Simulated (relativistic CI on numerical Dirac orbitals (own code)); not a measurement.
Energy levels of Th²⁰⁺

These numbers are calculated, not measured: Dirac-Coulomb-Breit CI, KLI orbitals optimised for each configuration, a model potential for QED, unscaled Slater integrals (own radial code, finite nucleus).

Configuration list (outside the closed core [Kr] 4d10 4f14): 5s2 5p6 5d2, 5s2 5p6 5d 5f, 5s2 5p5 5d3, 5s2 5p6 5d 6s, 5s2 5p6 5d 5g, 5s 5p6 5d3, 5s2 5p5 5d2 5f, 5s2 5p6 5d 6p, 5s2 5p6 5f 6s, 5s2 5p6 6s 6p, 5s2 5p6 5f2, 5s2 5p5 5f3, 5s2 5p6 6s2, 5s2 5p5 5f 6s2, 5s2 5p6 5f 6p, 5s2 5p5 5f2 6p. Double excitations out of closed p, d and f shells are left out; levels of such configurations are missing from the list, as are those of other unlisted configurations, and high levels can miss mixing partners.

The lowest level is 5s2 5p6 5d2 3F_2, with 77 % of that term; Hund's rules for 5s2 5p6 5d2 give 3F with J = 2, in agreement.

```
No.  Configuration  Term  J  E (cm⁻¹)    %    Next component (%)  Landé g         jj configuration (%)
  1    5s2 5p6 5d2    3F  2         0   77                 20 1D    0.753                 5d3/2^2 (98)
  2    5s2 5p6 5d2    3P  0     36977   77                 22 1S                          5d3/2^2 (96)
  3    5s2 5p6 5d2    3F  3     66429   99   1 5s2 5p5 5d2 5f 3F    1.082             5d3/2 5d5/2 (99)
  4    5s2 5p6 5d2    3P  2     83999   49                 33 1D    1.185             5d3/2 5d5/2 (98)
  5    5s2 5p6 5d2    1G  4     88886   60                 40 3F    1.098             5d3/2 5d5/2 (94)
  6    5s2 5p6 5d2    3P  1     89535   99   1 5s2 5p5 5d2 5f 3P    1.500             5d3/2 5d5/2 (99)
  7    5s2 5p6 5d2    3F  4    148018   60                 40 1G    1.149                 5d5/2^2 (94)
  8    5s2 5p6 5d2    3P  2    159905   48                 46 1D    1.224                 5d5/2^2 (99)
  9    5s2 5p6 5d2    1S  0    207240   77                 22 3P                          5d5/2^2 (96)
 10    5s2 5p5 5d3   5F°  2    745897   26                24 3D°    1.128         5p3/2^3 5d3/2^3 (90)
 11    5s2 5p5 5d3   5D°  1    751345   37                23 5F°    0.994         5p3/2^3 5d3/2^3 (84)
 12    5s2 5p5 5d3   5D°  0    760219   69                29 3P°                  5p3/2^3 5d3/2^3 (85)
 13    5s2 5p5 5d3   3F°  3    770090   22                19 5G°    1.081         5p3/2^3 5d3/2^3 (85)
 14    5s2 5p5 5d3   5D°  3    796798   33                29 5F°    1.314   5p3/2^3 5d3/2^2 5d5/2 (85)
 15    5s2 5p5 5d3   5S°  2    804434   38                19 5P°    1.682   5p3/2^3 5d3/2^2 5d5/2 (89)
 16    5s2 5p5 5d3   5F°  4    807188   35                30 5G°    1.237   5p3/2^3 5d3/2^2 5d5/2 (89)
 17    5s2 5p5 5d3   3F°  2    814808   43                33 5D°    1.032   5p3/2^3 5d3/2^2 5d5/2 (92)
 18    5s2 5p5 5d3   5D°  1    819486   39                37 3D°    0.920   5p3/2^3 5d3/2^2 5d5/2 (93)
 19    5s2 5p5 5d3   5G°  5    823781   29                25 3G°    1.203   5p3/2^3 5d3/2^2 5d5/2 (86)
 20    5s2 5p5 5d3   3G°  3    825033   43                32 3F°    1.001   5p3/2^3 5d3/2^2 5d5/2 (92)
 21    5s2 5p5 5d3   3F°  4    826219   33                18 5D°    1.169   5p3/2^3 5d3/2^2 5d5/2 (91)
 22    5s2 5p5 5d3   3P°  0    829986   49                27 1S°            5p3/2^3 5d3/2^2 5d5/2 (81)
 23    5s2 5p5 5d3   3H°  6    832181   45                23 5G°    1.154   5p3/2^3 5d3/2^2 5d5/2 (94)
 24    5s2 5p5 5d3   3G°  4    842247   29                17 1G°    1.122   5p3/2^3 5d3/2^2 5d5/2 (89)
 25    5s2 5p5 5d3   3G°  3    845475   24                21 5D°    1.187   5p3/2^3 5d3/2^2 5d5/2 (90)
 26    5s2 5p5 5d3   3S°  1    845722   34                28 3P°    1.622   5p3/2^3 5d3/2^2 5d5/2 (92)
 27    5s2 5p5 5d3   3D°  2    846088   30                24 1D°    1.204   5p3/2^3 5d3/2^2 5d5/2 (90)
 28    5s2 5p5 5d3   3G°  5    862405   35                24 1H°    1.116   5p3/2^3 5d3/2^2 5d5/2 (89)
 29    5s2 5p5 5d3   5D°  4    867070   43                28 3G°    1.240   5p3/2^3 5d3/2^2 5d5/2 (63)
 30    5s2 5p5 5d3   3G°  4    874847   28                24 3F°    1.193   5p3/2^3 5d3/2 5d5/2^2 (71)
 31    5s2 5p5 5d3   3G°  3    875040   57  20 5s2 5p6 5d 5f 3G°    0.825   5p3/2^3 5d3/2^2 5d5/2 (61)
 32    5s2 5p5 5d3   3P°  2    875658   37                19 5S°    1.388   5p3/2^3 5d3/2 5d5/2^2 (57)
 33    5s2 5p5 5d3   3D°  2    881315   41                21 3F°    1.159   5p3/2^3 5d3/2 5d5/2^2 (49)
 34    5s2 5p5 5d3   5F°  5    883226   29                22 3H°    1.203   5p3/2^3 5d3/2 5d5/2^2 (81)
 35    5s2 5p5 5d3   5G°  6    892009   53                28 3I°    1.185   5p3/2^3 5d3/2 5d5/2^2 (88)
 36    5s2 5p5 5d3   3F°  2    894644   33                12 3D°    1.022   5p3/2^3 5d3/2 5d5/2^2 (52)
 37    5s2 5p5 5d3   3D°  3    894716   41                24 5P°    1.304   5p3/2^3 5d3/2^2 5d5/2 (54)
 38    5s2 5p5 5d3   5D°  3    897684   23                21 3G°    1.152   5p3/2^3 5d3/2 5d5/2^2 (82)
 39    5s2 5p5 5d3   3P°  1    900184   67                13 5D°    1.452   5p3/2^3 5d3/2 5d5/2^2 (85)
 40    5s2 5p5 5d3   3D°  2    902619   21                16 1D°    1.080   5p3/2^3 5d3/2^2 5d5/2 (41)
 41    5s2 5p5 5d3   3H°  5    904338   35                30 3G°    1.138   5p3/2^3 5d3/2 5d5/2^2 (92)
 42    5s2 5p5 5d3   3F°  4    905600   39                30 3G°    1.141   5p3/2^3 5d3/2 5d5/2^2 (87)
 43    5s2 5p5 5d3   3I°  7    907714  100                          1.141  5p3/2^3 5d3/2 5d5/2^2 (100)
 44    5s2 5p5 5d3   3D°  3    908512   47                15 5P°    1.309   5p3/2^3 5d3/2 5d5/2^2 (71)
 45    5s2 5p5 5d3   3F°  4    911483   41                30 3G°    1.128   5p3/2^3 5d3/2 5d5/2^2 (79)
 46    5s2 5p5 5d3   3D°  1    915500   30                18 1P°    0.791   5p3/2^3 5d3/2^2 5d5/2 (69)
 47    5s2 5p5 5d3   3G°  5    921861   60                13 1H°    1.141   5p3/2^3 5d3/2 5d5/2^2 (85)
 48    5s2 5p5 5d3   3F°  3    922227   44                28 3D°    1.203   5p3/2^3 5d3/2 5d5/2^2 (88)
 49  5s2 5p6 5d 6s    3D  1    923186  100                          0.497               5d3/2 6s (100)
 50    5s2 5p5 5d3   3D°  1    924110   44                22 3P°    0.821   5p3/2^3 5d3/2 5d5/2^2 (68)
 51  5s2 5p6 5d 6s    3D  2    927047   67                 33 1D    1.110                5d3/2 6s (99)
 52    5s2 5p5 5d3   3P°  0    928867   79                13 5D°            5p3/2^3 5d3/2 5d5/2^2 (86)
 53    5s2 5p5 5d3   1G°  4    929614   39                23 3F°    1.133   5p3/2^3 5d3/2 5d5/2^2 (85)
 54    5s2 5p5 5d3   3H°  6    931431   68                26 1I°    1.115   5p3/2^3 5d3/2 5d5/2^2 (99)
 55    5s2 5p5 5d3   3D°  1    937498   57                 9 3S°    0.889   5p3/2^3 5d3/2 5d5/2^2 (42)
 56    5s2 5p5 5d3   1D°  2    937945   44                31 3F°    1.009   5p3/2^3 5d3/2 5d5/2^2 (92)
 57    5s2 5p5 5d3   3F°  4    949942   37                31 3G°    1.127   5p3/2^3 5d3/2 5d5/2^2 (69)
 58    5s2 5p5 5d3   3F°  3    953783   23                21 3G°    1.128   5p3/2^3 5d3/2 5d5/2^2 (70)
 59    5s2 5p5 5d3   1D°  2    963458   23                20 3P°    1.218   5p3/2^3 5d3/2 5d5/2^2 (70)
 60    5s2 5p5 5d3   3H°  6    965194   54                24 5G°    1.174         5p3/2^3 5d5/2^3 (92)
 61  5s2 5p6 5d 5f   3H°  4    968057   26    25 5s2 5p5 5d3 3F°    1.031             5d3/2 5f5/2 (44)
 62    5s2 5p5 5d3   3P°  1    968063   50                23 3D°    1.238   5p3/2^3 5d3/2 5d5/2^2 (85)
 63    5s2 5p5 5d3   3G°  5    968957   42                30 1H°    1.107   5p3/2^3 5d3/2 5d5/2^2 (83)
 64    5s2 5p5 5d3   3D°  3    971363   37                20 1F°    1.184         5p3/2^3 5d5/2^3 (54)
 65    5s2 5p5 5d3   3D°  2    974909   34                17 3P°    1.150   5p3/2^3 5d3/2 5d5/2^2 (59)
 66    5s2 5p5 5d3   3F°  3    976878   29  18 5s2 5p6 5d 5f 3F°    1.058   5p3/2^3 5d3/2 5d5/2^2 (46)
 67    5s2 5p5 5d3   3P°  0    978657   65                29 1S°                  5p3/2^3 5d5/2^3 (89)
 68    5s2 5p5 5d3   3G°  5    979052   41                20 1H°    1.127         5p3/2^3 5d5/2^3 (80)
 69    5s2 5p5 5d3   3P°  1    984814   36                20 3D°    1.217   5p3/2^3 5d3/2 5d5/2^2 (57)
 70    5s2 5p5 5d3   3D°  2    985534   35                17 3P°    1.078   5p3/2^3 5d3/2 5d5/2^2 (63)
```

Energies count from the lowest computed level; ° marks odd parity. Filled j subshells are mostly left out of the jj labels.

The mean weight of the leading LS term, summed over parents, in these 70 levels is 46 %, and that of the leading jj configuration (from the same eigenvectors) 81 %, so jj coupling describes them better and the LS labels are nominal.

At this charge energies of transitions that change n are usually good to better than 1 %, and those within a shell (Δn = 0) to a few per cent. Terms inside the open d or f shell come out 10 to 20 % too wide with unscaled integrals.

LS names give the leading component of a level, which can be under half, so a name can repeat, a term be missing and a line seem to break the LS rules.

Time and hardware: the run behind this needed 1.6 s on one thread of Arm Neoverse V2. The host was shared with other jobs, which can slow a run.
